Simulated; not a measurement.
Reactions of C₃H₇AlS, SMILES `CC=C[S][AlH2]`.

Calculated with an electronic-structure code (gas phase, PBE0-D4/def2-TZVP geometries, no zero-point term in ΔE). CCSD(T)/CBS adds triple-zeta CCSD(T) − MP2 to the extrapolated MP2 energy (def2 sets, frozen cores). This one scheme is used for every species. Double bonds are as drawn, so ΔE can hold a change between cis and trans. Functionals use def2-TZVPP. B3LYP here is the variant with VWN-RPA as its local correlation; programs differ in this. def2 core potentials past Kr. For I outer-core shells are correlated without core-valence functions, which leaves a few kJ/mol of doubt a bond. Each species was taken in one conformer, which may not be the lowest. Close contacts that the SMILES don't draw, and that count in the energies: S···Al 2.54 Å in `[AlH2][O]CS`.

| reaction | CCSD(T)/CBS(def2) (kJ/mol) |
| --- | --- |
| `C/C=C\[S][AlH2]` + H₂S → `C/C=C/S` + `[AlH2][SH]` | -4 |
| `C/C=C\[S][AlH2]` + HI → `C/C=C/I` + `[AlH2][SH]` | ? |
| `C/C=C\[S][AlH2]` + `OCS` → `[AlH2][O]CS` + `C/C=C/S` | -48 |
| `C/C=C\[S][AlH2]` + `CCN` → `CC[NH][AlH2]` + `C/C=C/S` | ? |
| `C/C=C\[S][AlH2]` + SiH₄ → `[AlH2][SiH3]` + `C/C=C/S` | 116 |
| `C/C=C\[S][AlH2]` + `C=CF` → `F/C=[CH]/[AlH2]` + `C/C=C/S` | 93 |
| `C/C=C\[S][AlH2]` + `C=C=C=N` → `C=C=C=[N][AlH2]` + `C/C=C/S` | 3 |

Task: Fill in the missing values. (Estimate.)

Result: Computed: `C/C=C\[S][AlH2]` + HI → `C/C=C/I` + `[AlH2][SH]`: -7.4 kJ/mol; `C/C=C\[S][AlH2]` + `CCN` → `CC[NH][AlH2]` + `C/C=C/S`: +16.9 kJ/mol.

Largest T1 diagnostic: 0.016, for `C=C=C=[N][AlH2]`.

Wall-clock times of runs on species here (2 to 12 atoms): PBE0-D4/def2-TZVPP single point (16 runs), 0.25 to 4.5 s each; PBE0-D4/def2-TZVP relaxation (16 runs), 0.6 to 42 s each; CCSD(T)/def2-TZVPP single point (16 runs), 0.3 s to 10 min each; PBE0-D4/def2-TZVP vibrational analysis (15 runs), 2.9 s to 3.9 min each. They ran on 2 to 4 threads of various AMD EPYC, Arm Neoverse and Intel Xeon processors (where recorded). Some hosts were shared, and the program was a development build.
